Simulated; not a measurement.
Reactions of CH8GeSSi, SMILES `[SiH3]S[CH2][GeH3]`.

Isolated molecules relaxed with PBE0-D4/def2-TZVP; ΔE leaves out vibrations. CCSD(T)/CBS is the MP2 limit (def2-TZVPP, def2-QZVPP) plus CCSD(T) − MP2 in def2-TZVPP, frozen cores. This one scheme is used for every species. Double bonds are as drawn, so ΔE can hold a change between cis and trans. DFT in def2-TZVPP. B3LYP here is the variant with VWN-RPA as its local correlation; programs differ in this. For Ge outer-core shells are correlated without core-valence functions, which leaves a few kJ/mol of doubt a bond. Scalar relativity is left out up to krypton. Each species was taken in one conformer, which may not be the lowest. Close contacts that the SMILES don't draw, and that count in the energies: S···Al 2.50 Å in `[AlH2][O]CS[SiH3]`.

| reaction | PBE0-D4 (kJ/mol) | B3LYP-D4 (kJ/mol) | ωB97M-V (kJ/mol) | HF/CBS(def2) (kJ/mol) | CCSD(T)/CBS(def2) (kJ/mol) |
| --- | --- | --- | --- | --- | --- |
| `[SiH3]S[CH2][GeH3]` + `CO[SiH2]N` → `CO[SiH2][NH][GeH3]` + `CS[SiH3]` | -21 | -25 | -23 | -37 | -21 |
| `[SiH3]S[CH2][GeH3]` + NH₃ → `[NH2][GeH3]` + `CS[SiH3]` | -11 | -14 | -13 | -29 | -8 |
| `[SiH3]S[CH2][GeH3]` + `CC=S` → `CC([SiH3])=S` + `S[CH2][GeH3]` | 65 | 62 | 63 | 69 | 63 |
| `[SiH3]S[CH2][GeH3]` + `[OH][AlH2]` → `[AlH2][O]CS[SiH3]` + GeH₄ | 34 | 41 | 42 | 54 | 52 |
| `[SiH3]S[CH2][GeH3]` + `C=N[SiH2]C` → `C[SiH2][GeH3]` + `C=NCS[SiH3]` | 40 | 49 | 54 | 70 | 56 |
| `[SiH3]S[CH2][GeH3]` + `[SiH3][GeH2][SiH2][GeH2][SiH3]` → `[SiH3][GeH2][SiH2][GeH2][SiH2][GeH3]` + `CS[SiH3]` | -51 | -47 | -42 | -30 | -41 |
| `[SiH3]S[CH2][GeH3]` + H₂O → `OCS[SiH3]` + GeH₄ | 61 | 58 | 61 | 53 | 75 |
| `[SiH3]S[CH2][GeH3]` + `C/N=C\N` → `C/N=C/N[SiH3]` + `S[CH2][GeH3]` | -1 | -9 | -9 | -18 | -7 |
| `[SiH3]S[CH2][GeH3]` + `BOCC` → `BOC(C)[SiH3]` + `S[CH2][GeH3]` | 79 | 76 | 75 | 84 | 78 |
| `[SiH3]S[CH2][GeH3]` + `[SiH3][GeH3]` → `[GeH3][SiH2][GeH3]` + `CS[SiH3]` | -48 | -42 | -39 | -35 | -37 |

Largest T1 diagnostic: 0.016, for `CC=S`.

Wall times of runs on species here (3 to 20 atoms): PBE0-D4/def2-TZVPP single point (25 runs), 0.2 to 15 s each on 2 to 6 threads, plus one NVIDIA H100 GPU for 3 of the runs; PBE0-D4/def2-TZVP vibrational analysis (18 runs), 0.8 s to 3.8 min each on 2 to 4 threads. They ran on various AMD EPYC, Arm Neoverse and Intel Xeon processors (where recorded). Some hosts and some GPUs were shared, and the program was a development build.
